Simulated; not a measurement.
Stepwise reaction of `[SH][Mg][SH]` with methanol, as a gas-phase model of exchange steps in deposition or etching. ΔE in kJ/mol.

Isolated molecules relaxed with PBE0-D4/def2-TZVP; ΔE leaves out vibrations. CCSD(T)/CBS adds triple-zeta CCSD(T) − MP2 to the extrapolated MP2 energy (def2 sets, frozen cores). This one scheme is used for every species. Functionals use def2-TZVPP. B3LYP here is the variant with VWN-RPA as its local correlation; programs differ in this. For Mg outer-core shells are correlated without core-valence functions, which leaves a few kJ/mol of doubt a bond. Each species was taken in one conformer, which may not be the lowest.

```tsv
step	reaction	PBE-D4	B3LYP-D4	ωB97M-V	CCSD(T)/CBS
2	`C[O][Mg][SH]` + CH₃OH → `C[O][Mg][O]C` + H₂S	23.4	14.5	19.0	16.4
```

(1) Give the row of step 1, `[SH][Mg][SH]` + CH₃OH → `C[O][Mg][SH]` + H₂S. (Best estimate.)

(2) By hand: ΔE of the 2 steps together at CCSD(T)/CBS.

Answers

(1) The program gave:
| step | reaction | PBE-D4 | B3LYP-D4 | ωB97M-V | CCSD(T)/CBS |
| --- | --- | --- | --- | --- | --- |
| 1 | `[SH][Mg][SH]` + CH₃OH → `C[O][Mg][SH]` + H₂S | 20.8 | 11.8 | 15.6 | 12.9 |

(2) (12.9) + (16.4) = 29.3 kJ/mol, or 14.6 kJ/mol a step.

In ΔE the steps differ by no more than 3.5 kJ/mol. All are uphill at CCSD(T)/CBS. PBE-D4 differs from CCSD(T)/CBS by 7.0 to 7.9 kJ/mol a step. Isolated molecules leave out the surface, adducts and barriers. Largest T1 diagnostic: 0.011.

Wall-clock times of runs on species here (3 to 11 atoms): PBE0-D4/def2-TZVPP single point (5 runs), 0.25 to 2 s each; B3LYP-D4/def2-TZVPP single point (5 runs), 0.25 to 3.4 s each; CCSD(T)/def2-TZVPP single point (5 runs), 0.3 s to 3.1 min each; PBE0-D4/def2-TZVP vibrational analysis (5 runs), 2.9 s to 1.8 min each. They ran on 2 to 4 threads of Arm Neoverse V1 or Arm Neoverse V2 (where recorded). Some hosts were shared, and the program was a development build.
